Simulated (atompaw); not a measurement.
## Pseudopotential generation for curium (Cm): PAW (atompaw), LDA (PW92), scalar-relativistic.

* Element: Cm
* Generator: atompaw 4.2.0.5
* Type: PAW
* Functional: LDA (PW92)
* Relativity: scalar-relativistic
* Frozen core: [Xe] 4f14
* Valence charge: 28
* Reference configuration: 5d10 5f7 6s2 6p6 6d1 7s1 7p1
* Partial waves: 6s (bound): rc 1.85 bohr; 7s (bound): rc 2.60 bohr; 6p (bound): rc 2.25 bohr; 7p (bound): rc 2.60 bohr; 5d (bound): rc 1.05 bohr; 6d (bound): rc 1.20 bohr; 5f (bound): rc 2.60 bohr; 5f channel at 0.05 Ry: rc 2.60 bohr
* Local potential: ultrasoft scheme with l = 4 at 0 Ry, radius 2.25 bohr
* Core correction: smooth core density matched at 2.30 bohr
* Augmentation charge: sinc compensation charge, radius 2.30 bohr; PAW radius 2.60 bohr; waves and projectors: custom rrkj vanderbiltortho

What the tests gave:

```json
{"Cutoffs needed": "160 Ry and 260 Ry (the cutoffs (Ry, on a coarse ladder) from which the occupation-weighted sum of valence levels, in a spherical-Bessel basis at the reference potential, stays within 10 and 1 mRy of its value at 400 Ry)", "Ghost test": "no extra level below or beside the all-electron valence levels (s, p, d, f tested) (spherical-Bessel basis up to 400 Ry, 20 bohr box)", "Lowest eigenvalue of the overlap operator": "0.03 (p channel)", "Overlap eigenvalues printed by atompaw (projector basis)": "0.0422, 0.0424, 0.233, 3.84, 8.42, 25.6, 27, 401", "Share of each valence orbital outside the PAW sphere": "6s 1 %, 7s 82 %, 6p 7 %, 7p 96 %, 5d 0 %, 6d 54 %, 5f 3 %"}
```

Generation and tests took about 9.8 s on one core of a shared server CPU.
